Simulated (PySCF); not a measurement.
Dipole response of Po²⁺ (polonium, charge +2)

[Xe] 4f14 5d10 6s2 6p2, high-spin 3P determinant. Calculation: PySCF 2.14, in ANO-RCC-VTZP (8s7p5d3f2g, 93 functions); the spin-free X2C one-electron Hamiltonian (Gaussian nucleus). Coupled (time-dependent) response in atomic units; α is the mean over directions. The basis has no added diffuse functions, which lowers α and C₆.

```csv
method,mean α (bohr³),"α xx, yy, zz",C₆ (like pair),S(−4)
UHF,15.77,"15.06, 16.13, 16.13",127.2,46.22
PBE,15.50,"14.40, 16.05, 16.05",124.0,46.03
```

S(−4) is the Cauchy moment in α(ω) = α(0) + S(−4) ω² + …

Spin-orbit coupling is absent.

α(iu) at PBE:

```csv
u (hartree),α(iu) (bohr³)
0,15.50
0.0500,15.38
0.100,15.06
0.200,13.90
0.300,12.39
0.500,9.446
0.750,6.804
1.00,5.146
1.50,3.330
2.00,2.383
3.00,1.421
5.00,0.6765
```

A single London oscillator, α(iu) = α/(1 + u²/ω²), gives C₆ = (3/4) ω α². Matching the computed C₆ needs ω = 4 × 124.0 / (3 × 15.50²) = 0.688 hartree.

For an ion, C₆ is the dispersion term alone; charge-induced terms of lower order in 1/R come first.

The components differ because the open shell of this determinant is not spherical; for a pure term their mean is the scalar polarisability.

Spin-orbit coupling is strong in this species (close to jj coupling), so the high-spin LS determinant is a model state, not a physical level.
